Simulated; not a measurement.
Coupled-cluster diagnostics for the cluster Te3Pt2.

Geometry of the singlet (PBE-D4/def2-SVP):

Cartesian coordinates in Å:
```
Pt -1.894 0.301 -0.823
Pt -1.308 -1.129 1.206
Te 0.326 0.666 -1.828
Te 1.731 1.422 0.471
Te 1.144 -1.259 0.974
```

In the def2 sets Pt, Te take a core potential; there is no spin–orbit coupling. Correlated methods freeze 12 core orbitals; core or outer-core shells of Pt, Te are correlated, in sets that lack core-valence functions. Another isomer (singlet) lies 0.58 eV lower at PBE0-D4/def2-TZVP; other spin states weren't run for this one.

Problem. Estimate the CCSD(T) correlation energy, the shares of MP2 and (T), T1 and the reference's ⟨S²⟩ for: charge 0, singlet, own geometry in def2-SVP; and the rough time on 4 threads of Intel Xeon on a shared host.

Solution. 
| state | basis | correlation (eV) | MP2 share (%) | (T) share (%) | T1 | ⟨S²⟩ (pure) | wall time | remarks |
| --- | --- | --- | --- | --- | --- | --- | --- | --- |
| charge 0, singlet, own geometry | def2-SVP | -30.699 | 101.4 | 4.9 | 0.037 | 0.00 (0.00) | 3.4 min | restricted SCF unstable |
Customary marks for T1 are 0.02 (closed shells), 0.045 (open shells) and about 0.05 (3d metals). T1 exceeds 0.02 in 1 of 1 rows and 0.045 in 0; the higher it lies, the less the single-reference result can be trusted.
